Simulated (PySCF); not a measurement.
Species: C2H11GeNSi2.
Structure used (PBE0-D3(BJ)/def2-SVP), in Å, numbered top down from 1:
```
atom  x, y, z in Å
C1     1.5852    0.5861    1.5747
N2     1.6631    1.2599    0.3134
C3     1.1345    0.7568   -0.7248
Si4    0.1704   -0.8856   -0.9477
Si5   -2.0748   -0.5678   -0.3406
Ge6   -2.2629    0.1819    1.9152
H7     2.6031    0.4277    1.9666
H8     1.0761    1.2430    2.2984
H9     1.0597   -0.3904    1.5581
H10    1.2271    1.3570   -1.6493
H11    0.2559   -1.2264   -2.4013
H12    0.7468   -2.0209   -0.1625
H13   -2.8381   -1.8453   -0.5116
H14   -2.6822    0.4624   -1.2421
H15   -1.5557    1.5410    2.0749
H16   -3.7414    0.3451    2.3150
H17   -1.6012   -0.8292    2.8715
```

All values: PBE0/pcSseg-1 (PySCF, non-relativistic), on one gas-phase PBE0-D3(BJ)/def2-SVP geometry that isn't relaxed in the solvent. The solvent is an IEF-PCM continuum (van der Waals radii × 1.2). Specific hydrogen bonds and non-electrostatic terms are outside this model. Spin–orbit coupling is left out although an atom past zinc is present.

```
run  E − E(gas) (kJ/mol)  HOMO (eV)  HOMO–LUMO gap (eV)  dipole (D)
gas                 0.00      -6.92                5.86        1.12
  P               -14.23      -6.96                5.98        1.61
  Q                -9.90      -6.93                5.94        1.44
```

The runs were made in chloroform and water. Which run belongs to which solvent?

P = water, Q = chloroform. The dielectric constants are 4.711 (chloroform), 78.36 (water), and the energy falls further as ε rises. In this model the ground state sees the solvent through ε alone.

How constant is the ratio of the lowering to (ε − 1)/(2ε + 1)?

```
   solvent  (ε − 1)/(2ε + 1)  E − E(gas) (kJ/mol)  ratio (kJ/mol)  polarisation term (kJ/mol)
chloroform             0.356                -9.90           -27.8                      -10.94
     water             0.490               -14.23           -29.0                      -16.50
```

The ratio changes by +4.4 % in size from chloroform to water. The polarisation term is half the interaction of the solute with the induced surface charges.

Time and hardware: 3 timed runs behind this (PBE0/pcSseg-1 NMR shielding; inputs of 17 atoms) took 25 to 27 s of wall time each, on one thread of Arm Neoverse V2. The hosts were shared with other jobs, which can slow a run.
